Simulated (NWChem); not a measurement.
Molecule: CH$_{8}$BN; SMILES of its parts BC.N

```xyz
11

B      0.7015    -0.0777     0.0000
H      1.3812     0.0424    -1.0181
H      1.3812     0.0424     1.0181
C     -0.2746    -1.3592     0.0000
H      0.3288    -2.2818     0.0000
H     -0.9278    -1.4225    -0.8907
H     -0.9278    -1.4225     0.8907
N     -0.2460     1.2688     0.0000
H     -0.8486     1.2944    -0.8243
H      0.3234     2.1152     0.0000
H     -0.8486     1.2944     0.8243
```
Atoms are numbered in this order, from 1.

Computed with NWChem. Medium grid unless said otherwise, to which SCAN and Minnesota functionals are sensitive. Coordinates come from a PBE0/def2-SVP optimisation. Hybrids' shares of exact exchange are those that their runs print; pure functionals count as 0. The functionals differ in more than this share.

| row | share of exact exchange | orbital gap (eV) |
|---|---|---|
| PBE/def2-SVP | 0.00 | 5.53 |
| LDA (Slater exchange, PW92)/def2-SVP | 0.00 | 5.42 |
| B3LYP/def2-SVP | 0.20 | 7.23 |
| PBE0/def2-SVP | 0.25 | 7.84 |
| M06/def2-SVP | 0.27 | withheld |

Fit a straight line of the last column on the one before it, predict the withheld value, and compare with the run.


1. Means of the 4 shown rows: x = 0.113, y = 6.505. Slope Σ(x − x̄)(y − ȳ)/Σ(x − x̄)² = 0.4788/0.05188 = 9.229; intercept 5.467.
2. The shown rows scatter about the line by 0.066 (root mean square); the largest residual is -0.08, at B3LYP/def2-SVP.
3. At x = 0.27 (M06/def2-SVP; beyond the shown range) the line gives 7.96.
4. The run gives 7.51, -0.45 from the line, 6.8 times the scatter.
